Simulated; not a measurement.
Calculated with an electronic-structure code (gas phase, PBE0-D4/def2-TZVP geometries, no zero-point term in ΔE). CCSD(T)/CBS adds triple-zeta CCSD(T) − MP2 to the extrapolated MP2 energy (def2 sets, frozen cores). This one scheme is used for every species. DFT in def2-TZVPP. B3LYP here is the variant with VWN-RPA as its local correlation; programs differ in this. Each species was taken in one conformer, which may not be the lowest.

Reaction (substitution at a C–O bond): `O[B-]1(O)OC=CC=[O+]1` + `[CH3][Al]([CH3])[OH]` → `[CH3][Al-]1([CH3])[O]C=CC=[O+]1` + `OB(O)O`

| level | ΔE (kJ/mol) | difference from CCSD(T)/CBS |
| --- | --- | --- |
| PBE-D4 | -144.4 | 7.7 |
| r2SCAN-D4 | -152.8 | -0.7 |
| B3LYP-D4 | -158.4 | -6.3 |
| ωB97X-V | -151.7 | 0.4 |
| PBE | -142.5 | 9.6 |
| r2SCAN | -151.9 | 0.2 |
| B3LYP | -155.6 | -3.5 |
| HF/def2-TZVPP | -181.2 | -29.1 |
| MP2/def2-TZVPP | -148.1 | 4.0 |
| SCS-MP2/def2-TZVPP | -152.5 | -0.4 |
| CCSD/def2-TZVPP | -154.6 | -2.5 |
| CCSD(T)/def2-TZVPP | -150.2 | 1.9 |
| MP2/def2-QZVPP | -149.8 | 2.3 |
| SCS-MP2/def2-QZVPP | -154.5 | -2.4 |
| HF/CBS(def2) | -183.1 | -31.0 |
| MP2/CBS(def2) | -150.1 | 2.0 |
| CCSD(T)/CBS | -152.1 | 0 |

Largest T1 diagnostic among the species: 0.017.

From PBE to PBE0 (25 % exact exchange), in def2-TZVPP and without D4, ΔE moves by −8.1 kJ/mol. In def2-TZVPP, CCSD(T) changes the Hartree–Fock value by +31.1 kJ/mol (the triples alone add +4.5 kJ/mol) and MP2 changes it by +33.2 kJ/mol.

CCSD(T)/CBS has its own doubt, a few kJ/mol and more with outer-core shells, so smaller differences from it don't rank the levels.

Wall times of runs on species here (7 to 17 atoms): PBE-D4/def2-TZVPP single point (4 runs), 1.2 to 5.5 s each on 2 to 4 threads, plus one NVIDIA H100 GPU for 2 of the runs; PBE0-D4/def2-TZVP vibrational analysis, 4.7 min on 2 threads. The processor was AMD EPYC 7R13 (where recorded). Some hosts and some GPUs were shared, so the times are rough. The program was a development build.
